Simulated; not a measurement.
Te XLIII, configuration [He] 2s2 2p5 3p1 (not the ground configuration). Calculated with a radial shooting solver on a logarithmic mesh with Libxc functionals: scalar-relativistic Kohn-Sham, LDA (Slater exchange, Perdew-Wang correlation), spin-unpolarised, spherical densities, finite nucleus; Fermi nuclear charge, rms radius 4.7423 fm.

Normalised radial functions P(r) = r R(r), r in bohr:

r	2s	3s	3p
0.0009653	0.3004	0.1551	0.0031
0.00134	0.3986	0.2057	0.0055
0.001845	0.5212	0.2689	0.0096
0.002562	0.6782	0.3498	0.0171
0.003528	0.8633	0.4448	0.0299
0.004897	1.0804	0.5559	0.0531
0.006798	1.3071	0.6709	0.0933
0.009362	1.4993	0.7661	0.1597
0.013	1.5965	0.8082	0.2706
0.01804	1.4851	0.7356	0.4428
0.02484	1.0521	0.4880	0.6809
0.03449	0.1854	0.0094	0.9799
0.0475	-1.0185	-0.6239	1.2460
0.06593	-2.2974	-1.1983	1.3090
0.09153	-3.0489	-1.2474	0.8986
0.126	-2.8256	-0.4202	-0.0949
0.175	-1.7792	1.0793	-1.4030
0.2429	-0.6902	2.1368	-2.1495
0.3345	-0.1478	1.8541	-1.7523
0.4643	-0.0129	0.7983	-0.7537
0.6395	-0.0004	0.1562	-0.1533
0.8877	0.0000	0.0099	-0.0105

2s: eigenvalue -7565.1 eV, 1 radial node at r = 0.0364 bohr, <r> = 0.117 bohr, 90 % of the charge inside 0.180 bohr. 3s (empty): eigenvalue -3114.2 eV, 2 radial nodes at r = 0.0347, 0.139 bohr, <r> = 0.279 bohr, 90 % of the charge inside 0.403 bohr. 3p: eigenvalue -2977.0 eV, 1 radial node at r = 0.123 bohr, <r> = 0.268 bohr, 90 % of the charge inside 0.396 bohr.

Cost: the run behind this took 0.07 s on one thread of Arm Neoverse N1. The host was shared with other jobs, which can slow a run.
